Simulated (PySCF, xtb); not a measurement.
C2H6AlF, SMILES C[CH2][AlH][F]. Other conformers were not sampled.

Harmonic wavenumbers (cm⁻¹) from GFN2-xTB (xtb) at its own minimum, in rising order: 54, 91, 135, 212, 411, 581, 598, 624, 803, 901, 966, 1033, 1205, 1212, 1407, 1457, 1494, 1497, 1849, 2870, 2893, 2999, 3001, 3014.

Problem. What does PBE-D3(BJ)/def2-SVP run with PySCF 2.14.0 give at its own minimum? (The exact figures need the calculation; the answer reports its results.)

Solution. 25, 127, 176, 267, 392, 591, 607, 657, 831, 895, 930, 1016, 1171, 1196, 1347, 1372, 1422, 1432, 1890, 2952, 2959, 2995, 3036, 3045. Paired by order, the mean absolute difference is 38 cm⁻¹ and the zero-point energies are 44.8 and 44.8 kcal/mol.
